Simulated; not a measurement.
Question: Species: Pa. Configuration: [Rn] 5f2 6d1 7s2. Calculated with a radial shooting solver on a logarithmic mesh with Libxc functionals: Dirac Kohn-Sham, PBEsol, spin-unpolarised, spherical densities, point nucleus; open shells fill j = l - 1/2 first. Some entries of the table are withheld. Estimate them.

orbital  occ.  eigenvalue (eV)  <1/r> (bohr^-1)  <r> (bohr)
1s1/2       2              (1)            120.6     0.01386
2s1/2       2        -20969.81            30.40     0.05746
2p1/2       2        -20209.71            30.29     0.04661
2p3/2       4        -16583.99            22.50     0.05670
3s1/2       2        -5271.850            11.07      0.1496
3p1/2       2        -4927.413            10.96      0.1406
3p3/2       4        -4094.497            8.900      0.1588
3d3/2       4        -3548.402            8.805      0.1370
3d5/2       6        -3378.487            8.385      0.1424
4s1/2       2        -1332.105            4.739      0.3257
4p1/2       2        -1177.706            4.624      0.3243
4p3/2       4        -961.7033            3.915      0.3606
4d3/2       4        -715.5831            3.734      0.3580
4d5/2       6        -675.7600            3.587      0.3689
4f5/2       6              (2)            3.315      0.3597
4f7/2       8              (3)            3.260      0.3652
5s1/2       2              (4)            2.092         (5)
5p1/2       2        -233.5120            1.978      0.7116
5p3/2       4        -183.1531            1.717      0.7911
5d3/2       4         -96.6419            1.491      0.8918
5d5/2       6         -89.2279            1.436      0.9204
6s1/2       2         -45.2206           0.8792       1.513
6p1/2       2         -28.3097           0.7748         (6)
6p3/2       4         -20.1534           0.6652         (7)
7s1/2       2          -4.1358           0.3033       4.137
6d3/2       1          -2.5713           0.4017       3.239
5f5/2       2          -2.3993           0.8578       1.605
6d5/2       0          -2.1170           0.3763       3.457
5f7/2       0          -1.7102           0.8286       1.677

Answer: 
(1) 1s1/2 eigenvalue (eV): -112757.1
(2) 4f5/2 eigenvalue (eV): -352.5146
(3) 4f7/2 eigenvalue (eV): -342.2492
(4) 5s1/2 eigenvalue (eV): -292.8174
(5) 5s1/2 <r> (bohr): 0.6825
(6) 6p1/2 <r> (bohr): 1.698
(7) 6p3/2 <r> (bohr): 1.940

Cost: the calculation behind this took 0.3 s of wall time on one thread (processor not recorded).
